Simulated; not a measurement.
Trial structure: [iminoborane]+ (intended: bonds B1–N2, B1–H3, N2–H4), bond B1-N2 stretched by 0.9 A.

```xyz
4

B      1.0314     0.0202     0.0304
N     -1.1067    -0.0306    -0.0338
H      2.1698     0.0449     0.0644
H     -2.0945    -0.0345    -0.0610
```
Charge +1, spin multiplicity 2.

### Question
Where does a relaxation with frozen-core MP2/def2-TZVP, unrestricted as run take it?

### Answer
After 14 energy evaluations the energy has fallen by 147.1 kcal/mol and the intended bonds are there. Against the start: Newly counted as bonds: B1–N2 (2.14 → 1.31 Å). The end point (C∞v): minimum.

Final geometry:
```xyz
4

B      0.6150    -0.0085     0.0158
N     -0.6923     0.0092    -0.0178
H      1.7842    -0.0245     0.0458
H     -1.7070     0.0238    -0.0438
```

At the end point <S²> of the reference = 0.76. This linear structure has bending modes that are not degenerate, as happens for one component of a Π or Δ state; one real determinant describes such a state only in part. The multiplicity was held at 2; other spin states were not compared, and one may lie lower. Bonds are judged by distance (1.2 times the sum of covalent radii, 1.32 for bridging hydrogen, 1.5 where pieces are held stiffly; atoms across a flat four-ring of two O, N, S or halogen bridges, and doubly bridged s-block atoms, are not joined).

The first relaxation and Hessian took very roughly 50 core-seconds.
